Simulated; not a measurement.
Reactions of CH7InSi, SMILES `[SiH3][CH2][InH2]`.

Calculated with an electronic-structure code (gas phase, PBE0-D4/def2-TZVP geometries, no zero-point term in ΔE). CCSD(T)/CBS is the MP2 limit (def2-TZVPP, def2-QZVPP) plus CCSD(T) − MP2 in def2-TZVPP, frozen cores. This one scheme is used for every species. DFT in def2-TZVPP. def2 core potentials past Kr. For As, In, Mg outer-core shells are correlated without core-valence functions, which leaves a few kJ/mol of doubt a bond. Scalar relativity is left out up to krypton. Each species was taken in one conformer, which may not be the lowest.

```csv
reaction,r2SCAN-D4 (eV),CCSD(T)/CBS(def2) (eV)
`[SiH3][CH2][InH2]` + `[AsH3]` → `[SiH3]C[AsH2]` + `[InH3]`,0.23,0.28
`[SiH3][CH2][InH2]` + `N[SiH](O)S` → `N[SiH](O)S[SiH3]` + `[CH3][InH2]`,-0.58,-0.53
`[SiH3][CH2][InH2]` + `C[O][Mg][OH]` → `[OH][Mg][O][SiH3]` + `C[CH2][InH2]`,-1.56,-1.63
`[SiH3][CH2][InH2]` + `CNC` → `C[N](C)[InH2]` + `C[SiH3]`,-0.36,-0.35
`[SiH3][CH2][InH2]` + NH₃ → `N[CH2][InH2]` + SiH₄,1.13,1.16
`[SiH3][CH2][InH2]` + NH₃ → `[NH2][InH2]` + `C[SiH3]`,-0.35,-0.30
`[SiH3][CH2][InH2]` + `N=C=O` → `O=C=[N][InH2]` + `C[SiH3]`,-0.94,-0.94
`[SiH3][CH2][InH2]` → `[CH3][InH2]` + `[SiH2]`,2.75,2.58
`[SiH3][CH2][InH2]` + `O[Si]1(O)CO1` → `O[Si]1(O[SiH3])CO1` + `[CH3][InH2]`,-0.93,-0.93
`[SiH3][CH2][InH2]` + `BC=O` → `O=CB[SiH3]` + `[CH3][InH2]`,0.13,0.24
```

Largest T1 diagnostic: 0.021, for `BC=O`.

Wall-clock times of runs on species here (3 to 12 atoms): PBE0-D4/def2-TZVPP single point (24 runs), 0.25 to 5.5 s each on 2 to 4 threads, plus one NVIDIA H100 GPU for one of the runs; PBE0-D4/def2-TZVP vibrational analysis (23 runs), 0.9 s to 3.5 min each on 2 to 4 threads. They ran on various AMD EPYC, Arm Neoverse and Intel Xeon processors (where recorded). Some hosts and some GPUs were shared with other jobs. The program was a development build.
